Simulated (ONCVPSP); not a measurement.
**barium (Ba) ONCV: all-electron and pseudo phase curves**

Ba, optimised norm-conserving Vanderbilt (ONCV), made with ONCVPSP 4.0.1 (PW91, fully relativistic). Core [Kr] 4d10, reference 5s2 5p6 6s2. Waves: 5s+6s: rc 2.80 bohr, ncon 4, nbas 8, qcut 4 1/bohr, 2 projectors; 5p: rc 2.65 bohr, ncon 4, nbas 7, qcut 6.1 1/bohr, 2 projectors, debl 0.4 Ha; d scattering state at 0.03 Ha: rc 2.50 bohr, ncon 4, nbas 8, qcut 4.8 1/bohr, 2 projectors, debl 3.6 Ha. Local part: polynomial inside 2.35 bohr (lpopt 5, dvloc0 4 Ha). Core correction: Teter function fitted to the true core (icmod 2), fcfact 0.7.

Open shells are filled in proportion to 2j + 1.

In the p channel the program set the typed energies aside and used -0.666, 0.250 Ha (j = l + 1/2; the other j can differ). In the d channel the program set the typed energies aside and used 0.050, 3.650 Ha (j = l + 1/2; the other j can differ).

The phase is arctan(r·R′/R) of the radial function R(r), unwrapped; energies in Ha, scanned from -3 to 5 Ha. A pole is an energy at which the radial function vanishes at the test radius. The pseudo phase is shifted by a multiple of π to meet the all-electron one at the reference energy, and phase errors are pseudo minus all-electron; the curves can meet again beyond the range given. Levels narrower than the energy grid can be missing from the lists of poles.

```tsv
channel	radius (bohr)	reference energy (Ha)	poles, all-electron	poles, pseudo	unbroken range about the reference energy with phases within 0.05 rad	phase error 1 Ha above the reference energy (rad)
s	2.84	-0.12	-1.13, 2.05	-1.13, 1.99	below 2.9	-0.003
p3/2	2.69	-0.67	-0.34, 3.32	-0.34, 3.30	below 4.9	+0.000
p1/2	2.69	-0.74	-0.46, 3.12	-0.46, 3.12	below 4.9	+0.000
d5/2	2.53	0.05	0.97	0.97	the whole range	-0.001
d3/2	2.53	0.05	0.94	0.94	the whole range	-0.001
```

Phases in the d3/2 channel:

```csv
E (Ha),all-electron,pseudo
-2.98,1.369,1.366
-2.54,1.343,1.342
-2.10,1.310,1.308
-1.66,1.257,1.256
-1.22,1.163,1.162
-0.78,0.936,0.935
-0.34,0.045,0.044
0.10,-1.134,-1.134
0.54,-1.446,-1.446
0.98,-1.581,-1.582
1.42,-1.685,-1.687
1.86,-1.821,-1.824
2.30,-2.167,-2.177
2.74,-3.627,-3.639
3.18,-4.349,-4.350
3.62,-4.525,-4.525
4.06,-4.604,-4.605
4.50,-4.653,-4.654
4.94,-4.690,-4.691
```

Time and hardware: the ONCVPSP run behind this took 8.6 s on one thread (processor not recorded).
